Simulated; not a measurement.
Someone proposes this structure and relaxes it. Si2H2, start arrangement: one intended bridge.

```xyz
4

Si    -0.0871     0.0000    -1.6964
Si    -0.0871     0.0000     0.5237
H     -0.7971     0.0000     1.7591
H      0.9712     0.0000    -0.5864
```
Charge 0, spin multiplicity 1.

Calculation: PBE/def2-TZVP, restricted.

After 9 energy evaluations the energy has fallen by 1.41 eV and the network of the start is kept, and the end is planar, 4 bonds (1 H with 2 neighbours, 1 Si with 2 neighbours, 1 Si with 3 neighbours). The end point (Cs): minimum.

Final geometry:
```xyz
4

Si     0.0068     0.0000    -1.7574
Si    -0.5587     0.0000     0.2909
H     -0.4199     0.0000     1.7917
H      0.9718     0.0000    -0.3252
```

Another start of this set ends 0.415 eV lower at this level (three-dimensional, 5 bonds (2 H with 2 neighbours, 2 Si with 3 neighbours); C2v). Bonds are judged by distance (1.2 times the sum of covalent radii, 1.32 for bridging hydrogen, 1.5 where pieces are held stiffly; atoms across a flat four-ring of two O, N, S or halogen bridges, and doubly bridged s-block atoms, are not joined).
